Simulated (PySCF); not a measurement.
## Gas-phase acidity (ΔG): calculation against experiment

Computed at ωB97X-D3(BJ)/ma-def2-TZVP // PBE0-D3(BJ)/ma-def2-SVP with PySCF (density fitting, grid level 2). The prefix ma- adds one diffuse s and one diffuse p function on all atoms but H. ωB97X-D3(BJ) is ωB97X-V with D3(BJ) in place of VV10. Thermal corrections: PBE0-D3(BJ)/ma-def2-SVP frequencies, unscaled, ideal gas at 298.15 K and 1 bar, quasi-RRHO entropy.

```
                                molecule  computed / kJ/mol  measured / kJ/mol  difference
                 hydrogen iodide, I (HI)               1302               1294           8
                        CC(C)C=O (C4H8O)               1509               1504           5
                         N[SiH3] (H5NSi)               1559               1540          19
      2-methoxypropene, C=C(C)OC (C4H8O)               1617               1586          31
N,N-dimethylformamide, CN(C)C=O (C3H7NO)               1635               1640          -5
```

Measured values: NIST Chemistry WebBook, evaluated or the median of agreeing entries. Evaluated proton affinities, basicities and acidities carry uncertainties of about 8 kJ/mol, some more. Mean signed difference 11.5 kJ/mol, mean absolute 13.4 kJ/mol, over these rows.

2-methoxypropene: the gap is larger than usual, and may come from another state, site, conformer or species, from the functional or basis, or from an outlying measurement.

What do calculation and experiment give for pyrrole, `c1cc[nH]c1` (C4H5N)?

Computed 1483 kJ/mol, measured 1470 kJ/mol.

Run times: 6 timed runs behind this (inputs of 2 to 13 atoms) needed 4.8 s to 20 min of wall time each (median 11 min), on one thread of various Arm Neoverse processors. The hosts were shared with other jobs, which can slow a run.
